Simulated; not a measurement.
Family: H-ended zinc-blende BP [110] rods of face-fused cages. Gas-phase values, no solvent. Each species was relaxed from one start; no search for lower structures was made at this level.

Level of theory: the program with PBE-D3(BJ)/def2-SVP.

| species | vertical ionisation energy (Delta-SCF) (eV) | LUMO (eV) | dipole moment (D) | HOMO–LUMO gap (eV) |
|---|---|---|---|---|
| B7P7H20 rod of 2 cages | ? | -1.77 | 11.53 | 3.98 |
| B11P11H28 rod of 4 cages | 6.87 | -2.46 | ? | 2.51 |
| B15P15H36 rod of 6 cages | 6.23 | -2.91 | ? | 1.58 |
| B19P19H44 rod of 8 cages | 5.77 | -3.24 | ? | 0.89 |
| B23P23H52 rod of 10 cages | 5.44 | -3.49 | ? | 0.38 |

**Question.** What belongs in the gaps?

**Answer.** 
- B7P7H20 rod of 2 cages, vertical ionisation energy (Delta-SCF) (eV): 7.89
- B11P11H28 rod of 4 cages, dipole moment (D): 22.25
- B15P15H36 rod of 6 cages, dipole moment (D): 33.91
- B19P19H44 rod of 8 cages, dipole moment (D): 46.60
- B23P23H52 rod of 10 cages, dipole moment (D): 60.06
